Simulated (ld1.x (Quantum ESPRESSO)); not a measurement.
LDA (PZ) TM dataset for nickel, scalar-relativistic all-electron reference.

- Element: Ni
- Generator: ld1.x (Quantum ESPRESSO) 7.5
- Type: norm-conserving Troullier–Martins (Kleinman–Bylander form)
- Functional: LDA (PZ)
- Relativity: scalar-relativistic
- Frozen core: [Ar]
- Valence charge: 10
- Reference configuration: 3d8 4s0 4p0 (charge +2)
- Partial waves: 4s (bound, empty): rc 2.00 bohr; 3d (bound): rc 1.40 bohr; 4p (bound, empty): rc 2.50 bohr
- Local potential: the p channel
- Core correction: a·sin(br)/r model core, default radius (core density twice the valence density)

All-electron outer shells of the reference configuration (LDA (PZ), scalar-relativistic, ld1.x):

```csv
shell,level (eV),outermost node (bohr),outermost maximum (bohr)
3p,-91.05,0.27,0.65
3d,-28.71,–,0.63
4s,-21.84,0.91,2.00
4p,-15.06,0.99,2.38
```

Task: Does this generation succeed?

Result: No. ld1.x (Quantum ESPRESSO) 7.5 stopped with "run_pseudo: Errors in PS-KS equation": the pseudo-atom solver did not find the valence states with the expected number of nodes, which is the usual sign of a ghost state.

The calculation behind this lasted 0.3 s of wall time on one thread (processor not recorded).
